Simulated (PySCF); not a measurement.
**What settings do to a single point of Tl(SH)**

The sound run of Tl(SH) (singlet) uses PySCF 2.14.0, RKS PBE, Tl def2-SVP with ECP60, S def2-SVP, H def2-SVP; non-relativistic Hamiltonian with scalar-relativistic core potentials where named; density fitting; no spin-orbit coupling, grid (50, 194), threshold 1e-8 Eh and 55 cycles, at the relaxed geometry:

```xyz
3

Tl    0.1003    0.0000   -0.1762
S    -0.0893    0.0000    2.4454
H     1.2726    0.0000    2.5415
```

There Tl1 has a Mulliken charge of 0.28 e and the dipole about the centre of mass is 3.10 D. Each run below changes one thing and starts from free metal ions and neutral atoms unless it says otherwise; with 55 cycles, smearing, a level shift and second-order steps follow where DIIS fails, and their cycles count. Energy shifts count from the sound run.

```tsv
change	outcome	cycles	energy shift (eV)	largest force component (eV/Å)	charge on Tl1 (e)	dipole about the centre of mass (D)
start from the bare core Hamiltonian, limit 87 cycles	converged	13	0.0000	0.00	0.28	3.10
threshold 1e-05	converged	10	0.0000	0.01	0.28	3.10
```

(1) One further run converged with energy shift (eV) 0.0202, largest force component (eV/Å) 0.02, charge on Tl1 (e) 0.28, dipole about the centre of mass (D) 3.10. Which change was it?
A. all coordinates × 0.94
B. charge changed by +5, spin kept, limit 79 cycles
C. grid (40, 110)

(2) And the other changes listed?

Forces carry noise of the integration grid, about 0.01 to 0.03 eV/Å.

Answers

(1) C.

(2) 
```csv
change,outcome,cycles,energy shift (eV),largest force component (eV/Å),charge on Tl1 (e),dipole about the centre of mass (D)
all coordinates × 0.94,converged,11,0.20,2.55,0.24,2.32
"charge changed by +5, spin kept, limit 79 cycles",refused,–,–,–,–,–
```

Cost: 6 of the runs behind this (PySCF; inputs of 3 atoms) took 0.8 to 5 s of wall time each (median 0.95 s), on 2 threads of Arm Neoverse V1. The hosts were shared, so the times are rough.
